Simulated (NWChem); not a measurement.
Species: AlH3O2Cl2; SMILES of its parts O.[OH][Al]([Cl])[Cl]

```xyz
8

Al    -0.1956     0.0466     0.1849
Cl     0.7891     1.8923    -0.0755
Cl     1.0323    -1.6872     0.0946
O     -1.6298    -0.0163     1.1312
H     -1.7503     0.3394     2.0118
O     -1.2984    -0.3358    -1.3825
H     -2.1721    -0.4200    -0.9586
H     -1.0735    -1.1943    -1.7718
```
Atoms are numbered in this order, from 1.

Results from NWChem. Pople sets run with spherical d functions. Geometry: optimised at PBE0/def2-SVP.

**Question.** Predict the results for Hartree-Fock/6-31+G*. Quantities: highest occupied level (eV); orbital gap (eV); dipole (D).

**Answer.** The highest occupied level (eV) comes out as -11.93 and the orbital gap (eV) is 12.87. The dipole (D) is 4.43.
